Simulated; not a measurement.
Input (wB97X/def2-TZVPD):

Input:
```yaml
crystal:
  periodic: [false, false, false]
  atoms:
    - {symbol: Si, position_ang: [0.11136034, -0.08220749, 1.48821560]}
    - {symbol: I, position_ang: [1.08590198, 1.75680104, -0.18246921]}
    - {symbol: I, position_ang: [-1.11531792, -1.73508585, -0.21064434]}
basis:
  gaussian:
    orbitals: def2-TZVPD
hamiltonian:
  xc: {name: wB97X}
total_charge: -1
magnetization: {spin_polarized: true, initial_magnetization: 1}
```

Output:

```
Functional definition: wB97X
integrals: 0.13 GiB planned
1170 factors; their error is unknown
integrals: 0.16 GiB planned
296 factors; integrals over basis functions are off by at most 2.8e-4 eV
mean field: 1.49 GiB planned
mean field evaluation 1: about -24084.1551 eV, gradient 1.1e1 eV
mean field evaluation 2: about -24084.5153 eV, gradient 1.0e1 eV
mean field evaluation 4: about -24084.8841 eV, gradient 6.0e-1 eV
mean field evaluation 8: about -24085.2026 eV, gradient 4.3e-1 eV
mean field evaluation 16: about -24085.2032 eV, gradient 3.3e-4 eV
mean field -24085.20316035 eV, -885.1148906058 hartree, gradient 5.0e-5 eV, S^2 0.758413; 0 other end points of the search recorded, 0 dependent functions left out
reference -24085.20311694 eV, -885.1148890105 hartree; 33, 32 occupied and 128, 129 virtual orbitals, 1170 factors
Total energy: -24085.20311694 eV, -885.1148890105 hartree
```
